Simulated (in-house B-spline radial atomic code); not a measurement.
Removal energies of one electron outside the 1s2 core along the 3-electron series, with the parts due to correlation (partial-wave tail included) and to Breit and QED terms, both contained in the total; recoil is left out. Computed with an all-electron radial atomic-structure program (B-spline basis): frozen-core Dirac-Hartree-Fock with a screened correlation potential.

```json
{"ion": "Np90+", "Z": "93", "removal energy of 3s1/2 (eV)": "14412.9", "correlation part of 3s1/2 (eV)": "0.078805", "Breit and QED part of 3s1/2 (eV)": "-24.69", "removal energy of 3d3/2 (eV)": "13008.4", "correlation part of 3d3/2 (eV)": "0.037107", "Breit and QED part of 3d3/2 (eV)": "-0.75664"}
{"ion": "Pu91+", "Z": "94", "removal energy of 3s1/2 (eV)": "?", "correlation part of 3s1/2 (eV)": "?", "Breit and QED part of 3s1/2 (eV)": "?", "removal energy of 3d3/2 (eV)": "?", "correlation part of 3d3/2 (eV)": "?", "Breit and QED part of 3d3/2 (eV)": "?"}
{"ion": "Am92+", "Z": "95", "removal energy of 3s1/2 (eV)": "?", "correlation part of 3s1/2 (eV)": "?", "Breit and QED part of 3s1/2 (eV)": "?", "removal energy of 3d3/2 (eV)": "?", "correlation part of 3d3/2 (eV)": "?", "Breit and QED part of 3d3/2 (eV)": "?"}
{"ion": "Cm93+", "Z": "96", "removal energy of 3s1/2 (eV)": "15550", "correlation part of 3s1/2 (eV)": "0.081702", "Breit and QED part of 3s1/2 (eV)": "-27.867", "removal energy of 3d3/2 (eV)": "13917.6", "correlation part of 3d3/2 (eV)": "0.036622", "Breit and QED part of 3d3/2 (eV)": "-0.86283"}
{"ion": "Bk94+", "Z": "97", "removal energy of 3s1/2 (eV)": "15944.1", "correlation part of 3s1/2 (eV)": "0.082504", "Breit and QED part of 3s1/2 (eV)": "-28.999", "removal energy of 3d3/2 (eV)": "14228.3", "correlation part of 3d3/2 (eV)": "0.036437", "Breit and QED part of 3d3/2 (eV)": "-0.90116"}
{"ion": "Cf95+", "Z": "98", "removal energy of 3s1/2 (eV)": "16346", "correlation part of 3s1/2 (eV)": "0.083132", "Breit and QED part of 3s1/2 (eV)": "-30.163", "removal energy of 3d3/2 (eV)": "14543", "correlation part of 3d3/2 (eV)": "0.03627", "Breit and QED part of 3d3/2 (eV)": "-0.94106"}
{"ion": "Es96+", "Z": "99", "removal energy of 3s1/2 (eV)": "16755.9", "correlation part of 3s1/2 (eV)": "0.083954", "Breit and QED part of 3s1/2 (eV)": "-31.367", "removal energy of 3d3/2 (eV)": "14861.5", "correlation part of 3d3/2 (eV)": "0.036142", "Breit and QED part of 3d3/2 (eV)": "-0.98259"}
```

Problem. Fill in the row of Pu91+.

Solution. removal energy of 3s1/2 (eV): 14784.2; correlation part of 3s1/2 (eV): 0.079133; Breit and QED part of 3s1/2 (eV): -25.704; removal energy of 3d3/2 (eV): 13307.6; correlation part of 3d3/2 (eV): 0.036946; Breit and QED part of 3d3/2 (eV): -0.79069.

Problem. Fill in the row of Am92+.

Solution. removal energy of 3s1/2 (eV): 15163.2; correlation part of 3s1/2 (eV): 0.080333; Breit and QED part of 3s1/2 (eV): -26.763; removal energy of 3d3/2 (eV): 13610.7; correlation part of 3d3/2 (eV): 0.036782; Breit and QED part of 3d3/2 (eV): -0.82609.

Time and hardware: 7 timed runs behind this needed 6.8 to 15 s of wall time each (median 10 s), on one thread (processor not recorded).
